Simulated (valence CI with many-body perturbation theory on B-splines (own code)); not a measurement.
**Level structure of Hs94+**

Computed by configuration interaction combined with many-body perturbation theory (CI+MBPT): four valence electrons over a frozen Dirac-Fock core [Ne], radial functions for each j: 9 s, 9 p, 8 d, 6 f, 3 g, 1 h, with the one-electron correlation potential Σ1 (screened to all orders), the two-electron term Σ2, the three-electron term Σ3, Breit, model QED; selected single and double excitations, second order for the rest, scaled by the run's own slope (own B-spline code, finite nucleus).

No measured spectrum was set against this ion. As an estimate, large intervals hold to a few tenths of a per cent, small ones and those within an open d or f shell to about a per cent.

Levels 1 to 45 of 47, with energies above the lowest level, (3s^2 3p1/2^2) J=0. "Leading %" is the weight of the configuration and term that name the level; weights of strongly mixed levels are sums over their largest components and can fall short, so below about 35 % the name and the second component can differ from the true leading terms, or belong to a minority configuration. In the jj column 3d3/2^4 stands for four electrons in 3d with j = 3/2. Lifetimes count E1, E2, E3, M1 and M2 decay at the calculated energies, and are blank where another channel may lead or the interval is too uncertain; long ones can be off by a factor of two.

```
No.  Configuration  Term  J  E (eV)  Leading %      g  Lifetime    Second component                    Leading jj
  1        3s2 3p2    3P  0     0.0         67                      33 % 3s2 3p2 1S          3s^2 3p1/2^2 (100 %)
  2        3s2 3p2    3P  1  2423.7        100  1.473   13.0 ps                          3s^2 3p1/2 3p3/2 (100 %)
  3        3s2 3p2    1D  2  2436.4         66  1.133    114 ps     34 % 3s2 3p2 3P      3s^2 3p1/2 3p3/2 (100 %)
  4         3s 3p3   3P°  2  2743.1         48  1.452   12.6 ps     23 % 3s 3p3 5S°       3s 3p1/2^2 3p3/2 (96 %)
  5         3s 3p3   1P°  1  2776.0         22  1.020   73.0 fs     20 % 3s 3p3 3D°       3s 3p1/2^2 3p3/2 (68 %)
  6      3s2 3p 3d   3F°  2  2779.8         73  0.752   30.9 ps  19 % 3s2 3p 3d 1D°       3s^2 3p1/2 3d3/2 (97 %)
  7      3s2 3p 3d   3D°  1  2870.3         34  0.912   4.64 fs  22 % 3s2 3p 3d 1P°       3s^2 3p1/2 3d3/2 (68 %)
  8      3s 3p2 3d    3D  1  3108.0         49  0.460   6.77 ps   33 % 3s 3p2 3d 5F      3s 3p1/2^2 3d3/2 (100 %)
  9      3s 3p2 3d    3D  2  3121.2         30  1.076   5.99 ps   16 % 3s 3p2 3d 3F      3s 3p1/2^2 3d3/2 (100 %)
 10      3s2 3p 3d   3P°  2  3275.0         48  1.263    361 fs  35 % 3s2 3p 3d 3D°       3s^2 3p1/2 3d5/2 (99 %)
 11      3s2 3p 3d   3F°  3  3279.6         46  1.080    429 fs  32 % 3s2 3p 3d 1F°      3s^2 3p1/2 3d5/2 (100 %)
 12      3s 3p2 3d    3D  3  3595.7         39  1.308    421 fs   16 % 3s 3p2 3d 5D      3s 3p1/2^2 3d5/2 (100 %)
 13      3s 3p2 3d    3D  2  3620.7         27  1.030    395 fs   23 % 3s 3p2 3d 3F      3s 3p1/2^2 3d5/2 (100 %)
 14        3s2 3p2    3P  2  4876.4         66  1.300   3.22 ps     33 % 3s2 3p2 1D           3s^2 3p3/2^2 (99 %)
 15        3s2 3p2    1S  0  4909.3         66          3.97 ps     32 % 3s2 3p2 3P           3s^2 3p3/2^2 (99 %)
 16         3s 3p3   3D°  2  5146.3         50  1.489   51.9 fs     43 % 3s 3p3 5S°       3s 3p1/2 3p3/2^2 (93 %)
 17         3s 3p3   3D°  3  5178.9         95  1.287   75.9 fs                           3s 3p1/2 3p3/2^2 (95 %)
 18         3s 3p3   3P°  0  5189.6         75          55.9 fs  24 % 3s2 3p 3d 3P°       3s 3p1/2 3p3/2^2 (75 %)
 19         3s 3p3   1D°  2  5208.7         44  1.105   25.4 fs  21 % 3s2 3p 3d 3D°       3s 3p1/2 3p3/2^2 (58 %)
 20         3s 3p3   3P°  1  5214.8         22  1.213   40.0 fs  20 % 3s2 3p 3d 3P°       3s 3p1/2 3p3/2^2 (65 %)
 21         3s 3p3   3P°  1  5241.9         36  1.300   7.29 fs     25 % 3s 3p3 3S°       3s 3p1/2 3p3/2^2 (99 %)
 22      3s2 3p 3d   3F°  3  5268.3         49  1.051   10.9 fs  38 % 3s2 3p 3d 1F°       3s^2 3p3/2 3d3/2 (95 %)
 23      3s2 3p 3d   3P°  0  5289.8         75          6.63 fs     24 % 3s 3p3 3P°       3s^2 3p3/2 3d3/2 (75 %)
 24      3s2 3p 3d   3P°  1  5290.4         34  1.129   5.01 fs  26 % 3s2 3p 3d 3D°       3s^2 3p3/2 3d3/2 (65 %)
 25         3s 3p3   1D°  2  5293.9         33  1.036   4.19 fs  28 % 3s2 3p 3d 3D°       3s^2 3p3/2 3d3/2 (51 %)
 26      3s 3p2 3d    5F  2  5485.6         36  1.063    291 fs   16 % 3s 3p2 3d 3F   3s 3p1/2 3p3/2 3d3/2 (90 %)
 27      3s 3p2 3d    5D  0  5493.3         77          1.44 ps   14 % 3s 3p2 3d 3P   3s 3p1/2 3p3/2 3d3/2 (97 %)
 28      3s 3p2 3d    5D  1  5496.3         47  1.070    360 fs   24 % 3s 3p2 3d 5F  3s 3p1/2 3p3/2 3d3/2 (100 %)
 29      3s 3p2 3d    5F  3  5505.7         39  1.089    309 fs   36 % 3s 3p2 3d 3F  3s 3p1/2 3p3/2 3d3/2 (100 %)
 30      3s 3p2 3d    3G  4  5534.2         33  1.108   3.76 ps   23 % 3s 3p2 3d 1G   3s 3p1/2 3p3/2 3d3/2 (99 %)
 31            3p4    3P  2  5538.4         32  1.251   37.7 fs         16 % 3p4 1D   3s 3p1/2 3p3/2 3d3/2 (50 %)
 32      3s 3p2 3d    3F  2  5553.3         48  0.897   23.5 fs     12 % 3s2 3d2 3F   3s 3p1/2 3p3/2 3d3/2 (82 %)
 33            3p4    1S  0  5564.8         35          33.6 fs         18 % 3p4 3P        3p1/2^2 3p3/2^2 (52 %)
 34      3s 3p2 3d    1F  3  5571.4         26  1.070   9.44 fs   21 % 3s 3p2 3d 3G  3s 3p1/2 3p3/2 3d3/2 (100 %)
 35      3s 3p2 3d    3D  1  5580.7         23  1.184   8.78 fs   16 % 3s 3p2 3d 3P  3s 3p1/2 3p3/2 3d3/2 (100 %)
 36      3s 3p2 3d    3F  3  5583.5         26  1.069   9.23 fs   25 % 3s 3p2 3d 3G  3s 3p1/2 3p3/2 3d3/2 (100 %)
 37      3s 3p2 3d    3D  1  5585.6         39  1.174   8.80 fs   20 % 3s 3p2 3d 5P  3s 3p1/2 3p3/2 3d3/2 (100 %)
 38      3s 3p2 3d    3D  2  5595.1         16  1.208   6.14 fs         12 % 3p4 3P   3s 3p1/2 3p3/2 3d3/2 (81 %)
 39        3s2 3d2    3F  2  5627.0         23  0.984   4.58 fs   19 % 3s 3p2 3d 3F   3s 3p1/2 3p3/2 3d3/2 (47 %)
 40      3s 3p2 3d    3D  1  5635.6         35  0.995   4.46 fs   28 % 3s 3p2 3d 1P  3s 3p1/2 3p3/2 3d3/2 (100 %)
 41        3s2 3d2    3P  0  5641.7         25          5.66 fs         24 % 3p4 1S           3s^2 3d3/2^2 (39 %)
 42        3s2 3d2    3F  2  5690.4         31  0.894   3.07 fs   16 % 3s 3p2 3d 3F   3s 3p1/2 3p3/2 3d3/2 (49 %)
 43      3s2 3p 3d   3F°  4  5690.9         99  1.220   8.06 ps                           3s^2 3p3/2 3d5/2 (99 %)
 44      3s2 3p 3d   1D°  2  5708.8         45  1.190    481 fs  43 % 3s2 3p 3d 3P°       3s^2 3p3/2 3d5/2 (99 %)
 45        3s2 3d2    3P  0  5731.3         33          2.80 fs   32 % 3s 3p2 3d 3P           3s^2 3d3/2^2 (53 %)
```

The ionisation energy to 3s2 3p 2P°_1/2 of the next ion comes out as 17464 eV (NIST: 17500 ± 400 eV (theoretical)). All 47 levels together are meant to be complete up to 5760.0 eV.

Run time: the calculation behind this needed 47 s of wall time on one thread of Intel Xeon Platinum 8259CL (Skylake/Cascade Lake). The host was shared, so the time is rough.
